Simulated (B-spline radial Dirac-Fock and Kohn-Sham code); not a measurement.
**Scattering functions of Am³⁹⁺**

System: Am³⁹⁺, [Kr] 4d10 4f10.

Method: configuration-average Dirac-Fock orbitals. Computed with a radial atomic solver. f₀ is the Fourier transform of the spherical electron density, S the Waller-Hartree incoherent function, and s = sin θ/λ. The electron scattering factor follows from the Mott-Bethe formula f_e = 0.023934 Å⁻¹·(Z − f₀)/s².

```
s (Å⁻¹)      f₀       S  f_e (Å)
      0  56.000   0.000        –
   0.05  55.934   0.047  374.000
    0.1  55.738   0.187   93.970
   0.15  55.412   0.419   42.111
    0.2  54.962   0.739   23.957
   0.25  54.390   1.142   15.551
    0.3  53.703   1.624   10.982
   0.35  52.907   2.177    8.224
    0.4  52.011   2.795    6.431
   0.45  51.023   3.471    5.198
    0.5  49.952   4.196    4.313
    0.6  47.599   5.765    3.151
    0.7  45.035   7.440    2.441
    0.8  42.340   9.167    1.969
    0.9  39.593  10.901    1.637
      1  36.866  12.607    1.391
    1.1  34.219  14.261    1.202
    1.2  31.702  15.850    1.052
    1.4  27.195  18.816    0.828
    1.6  23.499  21.516    0.668
    1.8  20.610  23.993    0.550
      2  18.422  26.287    0.458
    2.5  14.991  31.329    0.306
      3  12.852  35.391    0.218
    3.5  11.004  38.540    0.164
      4   9.303  40.984    0.128
      5   6.746  44.550    0.084
      6   5.380  47.072    0.060
```

f₀ starts at the number of electrons, 56, and has fallen to half at s ≈ 1.36 Å⁻¹. The sum of ⟨r²⟩ over the electrons is 3.571 bohr². For an ion f_e diverges as s goes to zero, because of the net charge.
